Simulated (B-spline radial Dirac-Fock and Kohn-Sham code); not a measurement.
**X-ray emission lines of Rn³⁺**

System: the Rn³⁺ ion, [Xe] 4f14 5d10 6s2 6p3.

Input of the calculation (task.json; shells as n, l, electrons):

```json
{"items": [{
  "Z": 86,
  "q": 3,
  "cfg": [[1, 0, 2], [2, 0, 2], [2, 1, 6], [3, 0, 2], [3, 1, 6], [3, 2, 10], [4, 0, 2], [4, 1, 6], [4, 2, 10], [4, 3, 14], [5, 0, 2], [5, 1, 6], [5, 2, 10], [6, 0, 2], [6, 1, 3]],
  "A": 222,
  "rrms": 5.6915,
  "do": ["binding"]
}]}
```

Launch: `python xray_run.py task.json out`

Level of theory: multi-electron Dirac-Fock with separately optimised hole states, Breit and Lamb-shift corrections added in first order; a radial finite-basis atomic code. A line energy is the difference of two single-hole energies; the list is a selection of electric-dipole transitions between resolved j subshells. The model has no electron correlation.

```
 line  energy (keV)  wavelength (Å)
 Kβ2'        97.595         0.12704
Kβ2''        97.437         0.12724
  Kβ1        94.855         0.13071
  Kβ3        94.234         0.13157
  Kα1        83.781         0.14799
  Kα2        81.062         0.15295
  Lγ4        17.926         0.69163
  Lγ6        17.282         0.71741
  Lγ3        17.258         0.71842
  Lγ2        17.101         0.72503
  Lγ1        16.765         0.73953
  Lγ5        16.232         0.76384
```
